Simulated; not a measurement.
Problem. Numerical settings for the bohrium ion Bh+, [Rn] 5f14 6d4 7s2. All-electron calculation, scalar-relativistic Kohn-Sham, r2SCAN, spin-unpolarised, spherical densities, finite nucleus; meta-GGA in the generalised Kohn-Sham scheme; Fermi nuclear charge, rms radius 5.97 fm (estimated from 0.836 A^(1/3) + 0.57 fm). Program: a radial shooting solver on a logarithmic mesh with Libxc functionals. The defaults (mesh step 0.008 in ln r, mesh end at 40 bohr or more with all orbitals vanishing there, Anderson mixing 0.5 over 9 steps, residual threshold near 1e-9 with the energy settled to 1e-9 hartree or 1e-11 of itself, here a cap of 56 iterations) give E = -41484.687 hartree and 6d at -13.095 eV in 12 iterations. Run on one thread of a shared host, so times are rough (Arm Neoverse N1): 0.23 s of CPU time, 0.23 s wall, 12 iterations on 2398 mesh points. One setting is changed at a time: mesh step in ln r 0.2; mesh step in ln r 0.12; mesh step in ln r 0.003; mesh end (bohr) 5; mesh end (bohr) 1; residual threshold 0.1; residual threshold 1e-05; mixing 0.01; linear mixing, mixing 0.8; linear mixing, mixing 0.2; mixing history 3; iteration cap 3. Which runs fail to converge, and which converge to a wrong energy?

Solution. Not converged within the cap: mesh step in ln r 0.2; mesh step in ln r 0.12; linear mixing, mixing 0.8; linear mixing, mixing 0.2; iteration cap 3. Settled on a wrong energy, with an occupied level pushed above zero by the early mesh end: mesh end (bohr) 1 (+479 hartree). Apart from these: settings that end as converged yet miss the energy by more than 1 mhartree: mesh end (bohr) 5 (+0.0764 hartree).
